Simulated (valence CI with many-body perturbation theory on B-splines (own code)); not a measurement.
# Level structure of Cf LXXV

Level of theory: configuration interaction combined with many-body perturbation theory (CI+MBPT): six valence electrons over a frozen Dirac-Fock core [Ar], a basis of 7 s, 7 p, 8 d, 6 f, 4 g, 1 h functions for each j, with the one-electron correlation potential Σ1, the two-electron term Σ2, the three-electron term Σ3, Breit, model QED; selected CI, second order for the rest, scaled by the run's own slope (own B-spline code, finite nucleus).

No measured spectrum was set against this ion. As an estimate, large intervals hold to a few tenths of a per cent, small ones and those within an open d or f shell to about a per cent. Among the levels kept, up to 600 cm⁻¹ of a level comes from second order outside the variational space, and about a tenth of that is noise between levels of different J, which matters for small intervals. The list stops below the first excitations out of the core. Only levels of the ground parity were solved; by the run's estimate the other parity begins above the list, which can be wrong where configurations are misplaced.

Levels 1 to 15 of 15, with energies above the lowest level, (3d3/2^4 3d5/2^2) J=4. "Leading %" is the weight of the configuration and term that name the level; weights of strongly mixed levels are sums over their largest components and can fall short, and the name can then belong to a minority configuration. In the jj column 3d3/2^4 stands for four electrons in 3d with j = 3/2. Lifetimes count E1, E2, E3, M1 and M2 decay at the calculated energies, and are blank where another channel may lead or the interval is too uncertain; long ones can be off by a factor of two.

```csv
No.,Configuration,Term,J,E (cm⁻¹),Leading %,Lifetime,Leading jj
1,3d6,3F,4,0,43,,3d3/2^4 3d5/2^2 (100 %)
2,3d6,3P,2,102470,35,13.4 s,3d3/2^4 3d5/2^2 (100 %)
3,3d6,3P,0,346210,59,45.0 ms,3d3/2^4 3d5/2^2 (99 %)
4,3d6,5D,4,2060900,47,5.49 ns,3d3/2^3 3d5/2^3 (100 %)
5,3d6,5D,3,2065100,52,4.68 ns,3d3/2^3 3d5/2^3 (100 %)
6,3d6,5D,1,2127900,39,4.03 ns,3d3/2^3 3d5/2^3 (100 %)
7,3d6,3H,6,2131800,62,105 μs,3d3/2^3 3d5/2^3 (100 %)
8,3d6,3G,5,2141500,63,25.9 ns,3d3/2^3 3d5/2^3 (100 %)
9,3d6,3F,2,2240600,46,8.96 ns,3d3/2^3 3d5/2^3 (100 %)
10,3d6,3D,3,2255800,35,16.8 ns,3d3/2^3 3d5/2^3 (100 %)
11,3d6,3P,0,2352100,52,,3d3/2^3 3d5/2^3 (98 %)
12,3d6,1G,4,2422000,50,630 ns,3d3/2^3 3d5/2^3 (100 %)
13,3d6,3F,3,2446200,59,24.0 ns,3d3/2^3 3d5/2^3 (100 %)
14,3d6,3P,1,2446500,76,11.1 ns,3d3/2^3 3d5/2^3 (100 %)
15,3d6,1D,2,2452700,31,78.0 ns,3d3/2^3 3d5/2^3 (99 %)
```

The ionisation energy to 3d5 2D_5/2 of the next ion comes out as 9479.4 eV (NIST: 9480 ± 90 eV (theoretical)). All 15 levels together are meant to be complete up to 3063600 cm⁻¹.

Run time: the run behind this took 4.5 min on one thread of Intel Xeon at 2.3 GHz. The host was shared, so the time is rough.
